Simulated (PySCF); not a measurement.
Species: C6H13B.
SMILES: `C=C(C)CB(C)C`

A linear-response calculation (PySCF, def2-SVPD basis, gas phase, vertical, core orbitals frozen in the response) gave these numbers; the functional is withheld.

Orbital energies (eV): HOMO-3 -9.66, HOMO-2 -8.83, HOMO-1 -8.57, HOMO -6.77, LUMO -0.27, LUMO+1 0.32, LUMO+2 0.48.

```tsv
state	E (eV)	f	main configurations (H = HOMO, L = LUMO)
S1	5.25	0.0002	H→L (97%)
S2	6.12	0.0017	H→L+1 (94%)
S3	6.48	0.0044	H-1→L (93%)
S4	6.67	0.275	H→L+2 (88%)
S5	6.88	0.0011	H-2→L (92%)
S6	7.03	0.014	H→L+3 (92%)
```

Triplets, Tamm–Dancoff:

```json
{"state": "T1", "E (eV)": "4.18", "λ (nm)": "296.4", "main configurations (H = HOMO, L = LUMO)": "H→L+2 (83%)"}
{"state": "T2", "E (eV)": "5.01", "λ (nm)": "247.6", "main configurations (H = HOMO, L = LUMO)": "H→L (87%), H-2→L (8%)"}
{"state": "T3", "E (eV)": "5.91", "λ (nm)": "209.7", "main configurations (H = HOMO, L = LUMO)": "H-1→L (90%)"}
{"state": "T4", "E (eV)": "6.06", "λ (nm)": "204.7", "main configurations (H = HOMO, L = LUMO)": "H→L+1 (90%)"}
```

Vertical ionisation energy by ΔSCF with the same functional: 8.68 eV. Mean static polarisability: 89.0 au.

**Question.** Name the functional.
A. PBE0
B. PBE
C. HF
D. wB97X-D

**Answer.** A. PBE0 is a global hybrid with 25% exact exchange. In this run −ε(HOMO) = 6.77 eV differs from the ΔSCF value by -1.90 eV, and S1 differs from the orbital gap of 6.50 eV by -1.25 eV. The ratio −ε(HOMO)/IP is 0.78. Usual ranges for neutral molecules in this basis: 0.7 to 0.83 with PBE0, 0.5 to 0.7 with PBE, 0.89 to 0.99 with wB97X-D; with Hartree–Fock the ratio is 1 or more (Koopmans' value less the relaxation energy is the ΔSCF value).

The calculation used PySCF 2.14.0, density-fitted response routines, TDDFT PBE0/def2-SVPD, vertical, gas phase, core orbitals frozen in the response. The structure is a single PBE0-D3(BJ)/def2-SVP conformer in the gas phase; no vibrational or solvent corrections.

The values belong to the conformer `[CH2:1]=[C:2]([CH3:3])[CH2:4][B:5]([CH3:6])[CH3:7]`: C1–C2–C4–B5 96°, C2–C4–B5–C6 -14°.

The TDDFT PBE0/def2-SVPD run behind this (20 atoms in its input) took 2.4 min on one thread (processor not recorded).
